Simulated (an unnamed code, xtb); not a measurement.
C2H3Ge+: which of two structures lies lower

We compare I, a singlet given by its coordinates, with II, `C#[C][GeH2+]`, a singlet. Both are isolated ions in the gas phase, relaxed with BLYP-D3(BJ)/def2-SVP.

I (Å):

```csv
atom,x (Å),y (Å),z (Å)
C,-0.5792,-0.2091,-0.7726
C,-1.1868,0.5434,0.1938
Ge,-2.8180,-0.4562,0.3853
H,-0.7358,1.4439,0.6374
H,0.4178,0.0097,-1.2017
H,-1.0495,-1.1231,-1.2153
```

Close contacts (Å): C1–C2 1.37, C1–Ge3 2.53, C2–Ge3 1.92, C1–H5 1.11, C1–H6 1.12, C2–H4 1.10.

II (Å):

```tsv
atom	x (Å)	y (Å)	z (Å)
C	0.6996	-1.0058	1.0225
C	0.5909	-1.2489	2.2281
Ge	0.8583	-0.6461	-0.7731
H	0.4949	-1.4641	3.2907
H	2.2123	-0.9065	-1.4535
H	-0.3703	-0.1010	-1.5200
```

Task: Which of the two would you expect CCSD(T)/def2-TZVPP electronic energies to favour?

Result: Structure I; the calculation gives E(II) − E(I) = +1.360 eV.

The same difference at several levels:

| level | geometry | E(II) − E(I) (eV) | departure from the last row (eV) | job, with rough time for the two |
| --- | --- | --- | --- | --- |
| GFN2-xTB | GFN2-xTB | +1.874 | +0.514 | optimisation |
| HF/STO-3G | GFN2-xTB | +0.833 | −0.527 | single point, 0.55 s |
| r2SCAN-D4/def2-SVP | GFN2-xTB | +1.436 | +0.076 | single point, 5.3 s |
| BLYP-D3(BJ)/def2-SVP | BLYP-D3(BJ)/def2-SVP | +1.641 | +0.281 | optimisation, 36 s |
| HF/def2-TZVPP | BLYP-D3(BJ)/def2-SVP | +1.469 | +0.109 | part of the CCSD(T) run |
| MP2/def2-TZVPP | BLYP-D3(BJ)/def2-SVP | +1.232 | −0.128 | part of the CCSD(T) run |
| CCSD(T)/def2-TZVPP | BLYP-D3(BJ)/def2-SVP | +1.360 |  | single point, 2.6 min |

None of the levels shown reverses the order. The largest departure from CCSD(T)/def2-TZVPP is that of HF/STO-3G, 0.527 eV.

With harmonic frequencies from BLYP-D3(BJ)/def2-SVP (ideal gas, rigid rotor, one conformer each, 298.15 K, 1 atm): on the last row, ΔE + ΔZPE = +1.180, ΔH = +1.194, ΔG = +1.207 eV.

The correlated steps freeze 11 core orbitals; the filled d shell of Ge is correlated, in a basis made for valence electrons. Programs: unnamed code, xtb 6.7.1; the last row on 1 thread of Arm Neoverse N1 on a shared host.

Wall-clock times with 6 atoms in the input: unnamed code (10 runs), 0.27 to 80 s each. They ran on one thread of Arm Neoverse N1. The times give a sense of scale. The machines were shared, and the unnamed code was a development build.
